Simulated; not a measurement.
Results of a calculation; reference values are marked as such.
Correlation energies from several functionals, in hartree. Species: Kr [Kr]; Lr2+ [Rn] 5f14 7s1; Os3+ [Xe] 4f14 5d5; Hg2+ [Xe] 4f14 5d10; As4+ [Ar] 3d10 4s1. Code: a radial shooting solver on a logarithmic mesh with Libxc functionals. Model: non-relativistic Kohn-Sham, LDA (Slater exchange, Perdew-Wang correlation), spin-polarised, spherical densities, point nucleus. Every spin shell is full or empty, so the densities are truly spherical. Functionals are evaluated on that one density, not self-consistently.

functional	Kr	Lr2+	Os3+	Hg2+	As4+
PW92	-3.2683	-11.006	-7.6541	-8.2424	-2.7564
VWN5	-3.2829	-11.049	-7.6865	-8.2761	-2.7697
Chachiyo	-3.2207	-10.897	-7.5661	-8.1529	-2.7176
PBE	-1.7625	-6.6297	-4.4702	-4.8559	-1.4449
PBEsol	-2.0131	-7.3765	-5.0082	-5.4303	-1.6529
LYP	-1.7497	-5.6505	-3.9631	-4.2864	-1.4517
PW91	-1.9101	-7.0911	-4.8035	-5.2086	-1.5746
OP (B88)	-1.6891	-5.5732	-3.8817	-4.2139	-1.4095
revTPSS	-1.7933	-6.6694	-4.5013	-4.8920	-1.4652
SCAN	-1.7599	-6.7003	-4.5050	-4.8775	-1.4474
r2SCAN	-1.7741	-6.7034	-4.5193	-4.8907	-1.4570
Tao-Mo	-1.6838	-6.5128	-4.3671	-4.7484	-1.3815

Time and hardware: 5 timed runs behind this needed 0.23 to 0.52 s of wall time each (median 0.4 s), on one thread (processor not recorded).
